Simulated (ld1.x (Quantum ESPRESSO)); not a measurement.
## I: TM pseudisation with PBE, scalar-relativistic reference atom.

| Quantity | Value |
| --- | --- |
| Element | iodine |
| Generator | ld1.x (Quantum ESPRESSO) 7.5 |
| Type | norm-conserving Troullier–Martins (Kleinman–Bylander form) |
| Functional | PBE |
| Relativity | scalar-relativistic |
| Frozen core | [Kr] 4d10 |
| Valence charge | 7 |
| Reference configuration | 5s2 5p5 |
| Partial waves | 5p (bound): rc 2.20 bohr; 5s (bound): rc 1.60 bohr |
| Local potential | the s channel |
| Core correction | a·sin(br)/r model core inside 1.45 bohr |

All-electron outer shells of the reference configuration (PBE, scalar-relativistic, ld1.x):

| shell | level (eV) | outermost node (bohr) | outermost maximum (bohr) |
| --- | --- | --- | --- |
| 4p | -127.57 | 0.37 | 0.72 |
| 4d | -50.28 | 0.35 | 0.78 |
| 5s | -17.41 | 0.88 | 1.70 |
| 5p | -7.09 | 0.96 | 2.02 |

Question: Estimate the cutoffs (Ry, on a coarse ladder) from which the occupation-weighted sum of valence levels, in a spherical-Bessel basis at the reference potential, stays within 10 and 1 mRy of its value at 400 Ry.

Answer: 35 Ry and 60 Ry.

Question: What does a ghost test show?

Answer: No extra level below or beside the all-electron valence levels (p, s, d, f tested).

Question: Which valence shell sets the plane-wave cutoff?

Answer: 5s: its level needs 50 Ry to come within 1 mRy, against 21 Ry for 5p.

Question: Tests: 5s2 5p4; 5s2 5p3; 5s2 5p2; 5s2 5p4.5; 5s1 5p6; 5s2 5p5.3; 5s1 5p5. Which has the largest error in its energy relative to the reference configuration, and how large is it?

Answer: 5s2 5p2, with -49 meV (all-electron minus pseudo) on +60.31 eV.

Cost: the calculation behind this took 1.9 s of wall time on one thread (processor not recorded).
